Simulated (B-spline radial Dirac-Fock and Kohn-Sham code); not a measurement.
Form factor and incoherent scattering function of Rn⁵³⁺

System: radon as Rn⁵³⁺, [Ar] 3d10 4s2 4p3.

Method: relativistic Hartree-Fock (Dirac-Fock) wave functions, averaged over the configuration. Computed with a radial atomic solver. f₀ is the Fourier transform of the spherical electron density, S the Waller-Hartree incoherent function, and s = sin θ/λ. The electron scattering factor follows from the Mott-Bethe formula f_e = 0.023934 Å⁻¹·(Z − f₀)/s².

```tsv
s (Å⁻¹)	f₀	S	f_e (Å)
0	33.000	0.000	–
0.05	32.979	0.022	507.599
0.1	32.918	0.086	127.048
0.15	32.815	0.193	56.575
0.2	32.672	0.341	31.909
0.25	32.491	0.527	20.491
0.3	32.272	0.750	14.288
0.35	32.016	1.007	10.547
0.4	31.726	1.294	8.119
0.45	31.404	1.610	6.453
0.5	31.051	1.949	5.261
0.6	30.264	2.686	3.706
0.7	29.384	3.480	2.765
0.8	28.431	4.306	2.153
0.9	27.426	5.143	1.731
1	26.388	5.975	1.427
1.1	25.334	6.792	1.200
1.2	24.281	7.585	1.026
1.4	22.225	9.087	0.779
1.6	20.296	10.474	0.614
1.8	18.531	11.757	0.498
2	16.935	12.946	0.413
2.5	13.598	15.574	0.277
3	10.978	17.812	0.200
3.5	8.928	19.757	0.151
4	7.401	21.455	0.118
5	5.612	24.185	0.077
6	4.743	26.161	0.054
```

f₀ starts at the number of electrons, 33, and has fallen to half at s ≈ 2.07 Å⁻¹. The sum of ⟨r²⟩ over the electrons is 1.122 bohr². For an ion f_e diverges as s goes to zero, because of the net charge.
